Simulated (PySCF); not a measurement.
# Finite-field polarisability of Ir⁺ (iridium, charge +1)

[Xe] 4f14 5d7 6s1, high-spin 5F determinant. Computed with PySCF 2.14 in aug-cc-pVDZ-PP with ECP60MDF (5s5p4d2f, 54 functions), with a scalar-relativistic core potential. Frozen: 5s2 5p6. Energy changes in a uniform field (μhartree):

```
axis  F (au)        HF       MP2      CCSD   CCSD(T)
   x  0.0025   -98.101   -82.437   -87.226   -86.992
   x   0.005  -392.348  -329.800  -348.893  -347.959
   y  0.0025   -98.101   -82.437   -87.226   -86.992
   y   0.005  -392.348  -329.800  -348.893  -347.959
   z  0.0025   -98.100   -82.437   -87.224   -86.990
   z   0.005  -392.341  -329.796  -348.888  -347.954
```

(1) Derive α along x at CCSD(T) from the two fields.

(2) And the mean polarisability at each level?

Spin-orbit coupling, absent here, splits the open shell strongly.

A double-zeta set is small for polarisabilities.

Results:

(1) With ΔE = −αF²/2 − γF⁴/24, α = −(16 ΔE(F) − ΔE(2F))/(6F²) = 27.84 bohr³.

(2) HF 31.39, MP2 26.38, CCSD 27.91, CCSD(T) 27.84 bohr³.
